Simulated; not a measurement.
Reactions of `[BH2][GeH2][F]`.

Gas-phase electronic energies from the program, PBE0-D4/def2-TZVP geometries. CCSD(T)/CBS is the MP2 limit (def2-TZVPP, def2-QZVPP) plus CCSD(T) − MP2 in def2-TZVPP, frozen cores. This one scheme is used for every species. Functionals use def2-TZVPP. Elements past krypton have def2 core potentials. For As, Br, Ge, In outer-core shells are correlated without core-valence functions, which leaves a few kJ/mol of doubt a bond. Scalar relativity is left out up to krypton. One conformer a species, not always the lowest.

```csv
reaction,CCSD(T)/CBS(def2) (kJ/mol)
`[BH2][GeH2][F]` + `OC[SiH2]Cl` → `BOC[SiH2]Cl` + `[F][GeH3]`,-157
`[BH2][GeH2][F]` + `COC(F)F` → `BCOC(F)F` + `[F][GeH3]`,?
`[BH2][GeH2][F]` + `C=C(O)[SiH3]` → `BOC(=C)[SiH3]` + `[F][GeH3]`,?
`[BH2][GeH2][F]` + `N[AsH2]` → `B[AsH]N` + `[F][GeH3]`,?
`[BH2][GeH2][F]` + `C[O][AlH2]` → `[BH2][AlH][O]C` + `[F][GeH3]`,25
`[BH2][GeH2][F]` + HBr → `[BH2][GeH2][Br]` + H–F,-33
`[BH2][GeH2][F]` + H₂S → `[F][GeH2][SH]` + BH₃,-57
`[BH2][GeH2][F]` + propene → `C=C[CH2][GeH2][F]` + BH₃,-1
`[BH2][GeH2][F]` + `[InH3]` → `[F][GeH2][InH2]` + BH₃,-55
`[BH2][GeH2][F]` + `C#C[SiH2]O` → `BO[SiH2]C#C` + `[F][GeH3]`,-145
```

Problem. Fill in the missing values. (Best estimate.)

Solution. The calculation gave: `[BH2][GeH2][F]` + `COC(F)F` → `BCOC(F)F` + `[F][GeH3]`: -5.6 kJ/mol; `[BH2][GeH2][F]` + `C=C(O)[SiH3]` → `BOC(=C)[SiH3]` + `[F][GeH3]`: -151.5 kJ/mol; `[BH2][GeH2][F]` + `N[AsH2]` → `B[AsH]N` + `[F][GeH3]`: -29.3 kJ/mol.

Largest T1 diagnostic: 0.014, for `B[AsH]N`.

Wall-clock times of runs on species here (2 to 12 atoms): PBE0-D4/def2-TZVPP single point (24 runs), 0.15 to 6 s each on 2 to 4 threads; PBE0-D4/def2-TZVP vibrational analysis (22 runs), 1.2 s to 3.7 min each on 2 to 4 threads, plus one NVIDIA H100 GPU for one of the runs. They ran on various AMD EPYC, Arm Neoverse and Intel Xeon processors (where recorded). Some hosts and some GPUs were shared with other jobs. The program was a development build.
